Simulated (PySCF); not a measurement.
[Fe(CN)4]2- holds Fe(II), d6, at total charge -2. The structure is a model geometry with rigid ligands and bond lengths from ionic radii, not a minimum; coordination tetrahedral, point group Td, metal–donor distances 1.89 Å.

```
9

Fe    0.0000    0.0000    0.0000
C     1.0912    1.0912    1.0912
N     1.7638    1.7638    1.7638
C    -1.0912   -1.0912    1.0912
N    -1.7638   -1.7638    1.7638
C    -1.0912    1.0912   -1.0912
N    -1.7638    1.7638   -1.7638
C     1.0912   -1.0912   -1.0912
N     1.7638   -1.7638   -1.7638
```

Method (PySCF 2.14, density fitting): CASSCF(6,5) with orbitals averaged over all microstates of the shell, strongly contracted NEVPT2 on the averaged canonical orbitals; basis x2c-TZVPall on the metal, x2c-SVPall elsewhere; spin-free X2C; IEF-PCM water; spin-orbit coupling by state interaction with the mean-field operator over all roots.

(1) Which term lies lowest, and with what spin?

(2) List the excited states of the same spin.

(3) Which is the lowest state of another spin?

(4) Give the fitted ligand-field and repulsion parameters.

(5) What are the magnetic parameters?

The geometry is a model, and the complex may not exist in this form. The ground state is orbitally degenerate in this regular structure, which would distort (Jahn–Teller), so its moment is that of the undistorted model. NEVPT2 lifts 5T2 from 6017 to 8227 cm⁻¹; on the d shell alone such lifts tend to overshoot. Gaps between spin states lean to high spin in this active space.

The job took 18 s on one thread of Arm Neoverse V1 (shared host), with 160 basis functions, launched as `OMP_NUM_THREADS=1 python lf_run.py task.json out`.

Results:

(1) 5E (S = 2, orbital degeneracy 2), with 3.0 electrons in the lower (e-type) set and 3.0 in the upper (t2-type) set, by NEVPT2.

(2) By NEVPT2: 5T2 at 8227 cm⁻¹ (1215 nm). The strongest, at 8227 cm⁻¹, has f = 1.4e-03.

(3) 3T1 at 10391 cm⁻¹ by NEVPT2; CASSCF alone puts it at 14643 cm⁻¹ above the same ground state.

(4) At CASSCF level (the NEVPT2 levels don't fit a ligand-field model well): orbital energies 0, 0, 7106, 7106, 7106 cm⁻¹; 10Dq = 7106 cm⁻¹; B = 959 cm⁻¹; C = 3843 cm⁻¹; B over its free-ion value at the same level 0.812; rms of the fit 498 cm⁻¹; ζ = 364 cm⁻¹ (free ion 412).

(5) The ground state is orbitally degenerate (an E term, whose orbital moment is quenched to first order), so no simple spin Hamiltonian is given. The lowest spin-orbit level is 1-fold; the next lies at 11.6 cm⁻¹. μeff is 5.03 μB at 300 K and 4.53 μB at 10 K; the spin-only value is 4.90 μB.
